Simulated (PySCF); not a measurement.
**A parent and its derivatives**

Computed, not measured: TDDFT wB97X-D/def2-SVPD, vertical, gas phase, core orbitals frozen in the response in PySCF. Geometries: GFN2-xTB; one conformer of each isolated species. Triplets are in the Tamm–Dancoff approximation.

Parent: `[Si@]1(C)(Cl)O[SiH2]C1=C`, with lowest singlet excitation energy 5.10 eV, mean static polarisability 98.3 au, S1–T1 gap 0.92 eV, HOMO energy -9.51 eV. Its spectrum: 5.10 eV (f 0.000); 6.41 eV (f 0.087); 6.86 eV (f 0.074); 6.90 eV (f 0.346); 7.01 eV (f 0.005).

(1) Give the shifts from the parent for: O inserted into a C-Si bond (`C=C1O[SiH2]O[Si@@]1(C)Cl`); CH2 inserted into a Si-C bond (`C=C1C[Si@](C)(Cl)O[SiH2]1`); terminal C group replaced by H (`C=C1[SiH2]O[Si@H]1Cl`); CH2 inserted into a Si-Cl bond (`C=C1[SiH2]O[Si@@]1(C)CCl`); CH2 inserted into a O-Si bond (`C=C1[SiH2]OC[Si@]1(C)Cl`); Si replaced by C (`C=C1CO[Si@@]1(C)Cl`); CH2 inserted into a C-Si bond (`C=C1C[SiH2]O[Si@]1(C)Cl`); CH2 inserted into a Si-C bond (`C=C1[SiH2]O[Si@@]1(Cl)CC`).

## Answers

(1) 

```
                        change                     SMILES  Δ S1 (eV)  Δ α (au)  Δ S1−T1 (eV)  Δ HOMO (eV)
   O inserted into a C-Si bond   C=C1O[SiH2]O[Si@@]1(C)Cl      +1.37      -0.6         +1.47        +0.57
 CH2 inserted into a Si-C bond  C=C1C[Si@](C)(Cl)O[SiH2]1      +1.37      +9.1         +1.43        -0.01
terminal C group replaced by H       C=C1[SiH2]O[Si@H]1Cl      +0.02     -12.0         +0.03        -0.19
CH2 inserted into a Si-Cl bond   C=C1[SiH2]O[Si@@]1(C)CCl      +0.01     +12.3          0.00        +0.11
 CH2 inserted into a O-Si bond    C=C1[SiH2]OC[Si@]1(C)Cl      -0.14     +11.4         -0.05        +0.14
              Si replaced by C         C=C1CO[Si@@]1(C)Cl      +1.07     -12.1         +0.99        -0.14
 CH2 inserted into a C-Si bond    C=C1C[SiH2]O[Si@]1(C)Cl      +1.26      +8.7         +1.28         0.00
 CH2 inserted into a Si-C bond   C=C1[SiH2]O[Si@@]1(Cl)CC      -0.03     +11.1         -0.03        +0.10
```

S1 falls most with CH2 inserted into a O-Si bond (-0.14 eV), and it rises most with O inserted into a C-Si bond and CH2 inserted into a Si-C bond (+1.37 eV). S1 is simply the lowest singlet of each species and needn't be the same kind of state throughout. Over these 8 changes the shifts of S1 and of the HOMO–LUMO gap correlate with r = 0.88.

Lowest levels of each derivative:
- `C=C1O[SiH2]O[Si@@]1(C)Cl`: 6.46 eV (f 0.326); 6.84 eV (f 0.019); 6.92 eV (f 0.044)
- `C=C1C[Si@](C)(Cl)O[SiH2]1`: 6.46 eV (f 0.008); 6.62 eV (f 0.284); 6.95 eV (f 0.006)
- `C=C1[SiH2]O[Si@H]1Cl`: 5.12 eV (f 0.000); 6.32 eV (f 0.076); 6.77 eV (f 0.013)
- `C=C1[SiH2]O[Si@@]1(C)CCl`: 5.11 eV (f 0.000); 6.28 eV (f 0.052); 6.63 eV (f 0.024)
- `C=C1[SiH2]OC[Si@]1(C)Cl`: 4.96 eV (f 0.001); 6.27 eV (f 0.015); 6.38 eV (f 0.090)
- `C=C1CO[Si@@]1(C)Cl`: 6.16 eV (f 0.004); 6.70 eV (f 0.175); 7.16 eV (f 0.013)
- `C=C1C[SiH2]O[Si@]1(C)Cl`: 6.35 eV (f 0.005); 6.61 eV (f 0.282); 7.23 eV (f 0.030)
- `C=C1[SiH2]O[Si@@]1(Cl)CC`: 5.06 eV (f 0.000); 6.33 eV (f 0.080); 6.84 eV (f 0.046)

Timing: 9 timed runs behind this (TDDFT wB97X-D/def2-SVPD; inputs of 11 to 17 atoms) needed 30 s to 2.9 min of wall time each (median 77 s), on one thread of Intel Xeon or Intel Xeon at 2.5 GHz. The hosts were shared, so the times are rough.
